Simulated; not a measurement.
Species: In19Sb19H44 rod of 8 cages, charge 0, multiplicity 1, gas phase. Level: PBE-D3(BJ)/def2-SVP. def2 core potentials replace the inner electrons of In, Sb. 1 Ha = 27.2114 eV.

```json
[
 {"state (all at the geometry of the parent)": "parent, N electrons", "total energy (Ha)": "-8204.51156"},
 {"state (all at the geometry of the parent)": "N − 1 electrons", "total energy (Ha)": "-8204.29469"},
 {"state (all at the geometry of the parent)": "N + 1 electrons", "total energy (Ha)": "-8204.61221"}
]
```

The Kohn–Sham HOMO–LUMO gap of the parent is 0.93 eV, and the atom farthest from the centroid lies 12.9 Å from it.

Work out the vertical ionisation energy, the vertical electron affinity and the fundamental gap. Read what the fundamental gap exceeds the Kohn–Sham gap by as a charging energy e²/C, and give C and the radius of a conducting sphere of that capacitance.

IE = E(N − 1) − E(N) = 0.21687 Ha = 5.90 eV. EA = E(N) − E(N + 1) = 0.10065 Ha = 2.74 eV. Both are measured against an electron at rest far away. Fundamental gap IE − EA = 3.16 eV. The basis has no diffuse functions, which puts the anion too high, so the affinity is too small and the gap too large. Charging energy U = 3.16 − 0.93 = 2.23 eV. C = e²/U = 0.1602 aF·eV / 2.23 eV = 0.072 aF. A sphere has C = 4πε₀R, so R = 14.40 eV·Å / U = 6.5 Å, against 12.9 Å to the farthest nucleus. The reading is a model: it holds as far as a semilocal functional adds the electron as a classical charge, and a dielectric around the species lowers U.
